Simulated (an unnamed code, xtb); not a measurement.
One start relaxed at several levels (xtb for GFN2-xTB, else the unnamed code in def2-TZVP; the unnamed code runs restricted): TiH(OH)3, start shape: seesaw, trans H/O.

```xyz
8

Ti     0.6521    -0.1531     0.4060
H      1.2491     1.1124     1.7381
O     -0.0543    -1.6505    -1.1701
H     -0.2273    -1.2722    -2.0464
O      0.5315     1.5286    -1.1376
H      0.7815     2.4060    -0.8083
O     -1.1674    -0.6529     1.6964
H     -1.7654    -1.3184     1.3216
```
Charge 0, spin multiplicity 1.

Bonds are judged by distance (1.2 times the sum of covalent radii, 1.32 for bridging hydrogen, 1.5 where pieces are held stiffly; atoms across a flat four-ring of two O, N, S or halogen bridges, and doubly bridged s-block atoms, are not joined).

```csv
level,first stationary point,lowering from it (kcal/mol),final structure,point group,O–Ti bonds (Å),O–H bonds (Å),Ti–H bonds (Å),lowest mode (cm⁻¹),"rough cost (core-s, shared machine)"
GFN2-xTB,minimum,0.0,"same bonds, tetrahedral",C3,1.720,0.960,1.598,109,-
PBE,minimum,0.0,"same bonds, four-coordinate with largest angles of 114° and 114°",C3,1.805,0.969,1.712,155,200
PBE0,minimum,0.0,"same bonds, four-coordinate with largest angles of 114° and 114°",C3,1.785,0.957,1.692,163,400
```
